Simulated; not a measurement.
A set of 12 reactions (redistribution), with CCSD(T)/CBS values in kJ/mol:

```json
{"reaction": "`O[AsH][GeH3]` + `OB1O[SiH2]1` → `[GeH3][B]1O[SiH2]1` + `O[AsH]O`", "ΔE": "134.5"}
{"reaction": "`[CH3][In]([CH3])[F]` + `B[CH2][SnH2][F]` → `[CH3][In]([F])[F]` + `B[CH2][SnH2][CH3]`", "ΔE": "-5.4"}
{"reaction": "`OB(O)O[SiH3]` + `[SiH3]C[SiH2]Br` → `OB([SiH3])O[SiH3]` + `OC[SiH2]Br`", "ΔE": "266.1"}
{"reaction": "`BCO[SiH3]` + `NCN[SiH3]` → `BCN[SiH3]` + `NCO[SiH3]`", "ΔE": "-16.0"}
{"reaction": "`BB[O][AlH2]` + `O[SiH](O)[SiH3]` → `BBO` + `O[SiH]([SiH3])[O][AlH2]`", "ΔE": "-24.9"}
{"reaction": "`CO[SiH](F)[O][GeH3]` + `[SH][SnH]([Cl])[Cl]` → `F[SiH2][O][GeH3]` + `C[O][Sn]([SH])([Cl])[Cl]`", "ΔE": "94.9"}
{"reaction": "`C[SiH2][SiH2][AlH2]` + `[SiH3][NH][SnH3]` → `[AlH2][SiH2][SiH2][SiH3]` + `C[NH][SnH3]`", "ΔE": "122.4"}
{"reaction": "`N[Si](N)(N)O` + `C=C[Si](F)(Cl)Cl` → `C=C[Si](N)(N)O` + `N[Si](F)(Cl)Cl`", "ΔE": "4.8"}
{"reaction": "`CNBB(O)S` + `[SiH3][SiH2][GeH3]` → `CN[BH][GeH3]` + `OB(S)[SiH2][SiH3]`", "ΔE": "21.9"}
{"reaction": "`F[SiH2]N[Si](F)(Cl)Cl` + `B[SiH2]Cl` → `F[Si](Cl)(Cl)Cl` + `B[SiH2]N[SiH2]F`", "ΔE": "31.1"}
{"reaction": "`[OH][Ti]([OH])([SeH])[SeH]` + `[CH3][Ga]([CH3])[OH]` → `[CH3][Ga]([CH3])[SeH]` + `[OH][Ti]([OH])([OH])[SeH]`", "ΔE": "-55.5"}
{"reaction": "`[F][SnH2][AsH2]` + `OC[SiH2]F` → `OC[SiH2][AsH2]` + `[F][SnH2][F]`", "ΔE": "101.2"}
```

Calculated with an electronic-structure code (gas phase, PBE0-D4/def2-TZVP geometries, no zero-point term in ΔE). CBS: MP2 limit from def2 TZ/QZ plus the TZ coupled-cluster correction, frozen cores. This one scheme is used for every species. DFT in def2-TZVPP. B3LYP here is the variant with VWN-RPA as its local correlation; programs differ in this. def2 core potentials past Kr. For As, Br, Ga, Ge, In, Se, Sn, Ti outer-core shells are correlated without core-valence functions, which leaves a few kJ/mol of doubt a bond. Scalar relativity is left out up to krypton. One conformer a species, not always the lowest. Close contacts that the SMILES don't draw, and that count in the energies: H···Al 2.01 Å in `[AlH2][SiH2][SiH2][SiH3]`.

Problem. Give the mean, mean absolute and largest difference (level minus CCSD(T)/CBS, kJ/mol) for: r2SCAN-D4, PBE0-D4, B3LYP-D4, ωB97M-V, B2PLYP, PBE, r2SCAN, PBE0, CCSD/def2-TZVPP, CCSD(T)/def2-TZVPP, MP2/def2-QZVPP, SCS-MP2/def2-QZVPP, HF/CBS(def2), MP2/CBS(def2). (Estimate.)

Solution. The calculation gave: 
```
             level  mean  mean absolute  largest
         r2SCAN-D4  -0.8            4.5    -10.7
           PBE0-D4  -2.6            6.3    -20.9
          B3LYP-D4   0.0            4.0    -10.9
           ωB97M-V   0.3            3.7    -11.2
            B2PLYP   2.4            2.8      6.5
               PBE  -5.4            7.7    -27.1
            r2SCAN  -0.5            4.5     -9.9
              PBE0  -1.4            6.1    -17.3
   CCSD/def2-TZVPP   1.6            3.7    -10.6
CCSD(T)/def2-TZVPP   0.0            1.2      4.0
    MP2/def2-QZVPP   2.7            3.8     12.9
SCS-MP2/def2-QZVPP   2.6            2.9     13.9
      HF/CBS(def2)  10.1           14.3     36.5
     MP2/CBS(def2)   2.6            4.0     12.9
```

The largest T1 diagnostic in the set is 0.023, for `[OH][Ti]([OH])([OH])[SeH]` (customary mark 0.02).

CCSD(T)/CBS is a level of theory with its own doubt, and the functionals carry their triple-zeta basis error, so these figures describe this set and don't rank the functionals.

Wall-clock times of runs on species here (5 to 14 atoms): PBE0-D4/def2-TZVPP single point (48 runs), 0.95 to 13 s each on 2 to 4 threads, plus one NVIDIA H100 GPU for 4 of the runs; B3LYP-D4/def2-TZVPP single point (48 runs), 1.4 to 19 s each on 2 to 4 threads, plus one NVIDIA H100 GPU for 4 of the runs; wB97M-V/def2-TZVPP single point (48 runs), 3.4 to 37 s each on 2 to 4 threads, plus one NVIDIA H100 GPU for 4 of the runs; MP2/def2-QZVPP single point (45 runs), 4.3 to 35 s each on 2 to 4 threads, plus one NVIDIA H100 GPU for 5 of the runs; PBE0-D4/def2-TZVP relaxation (48 runs), 7 s to 2.7 min each on 2 to 4 threads, plus one NVIDIA H100 GPU for 7 of the runs; PBE0-D4/def2-TZVP vibrational analysis (36 runs), 9.5 s to 4.1 min each on 2 to 4 threads, plus one NVIDIA H100 GPU for 4 of the runs. They ran on various AMD EPYC, Arm Neoverse and Intel Xeon processors (where recorded). Some hosts and some GPUs were shared with other jobs. The program was a development build.
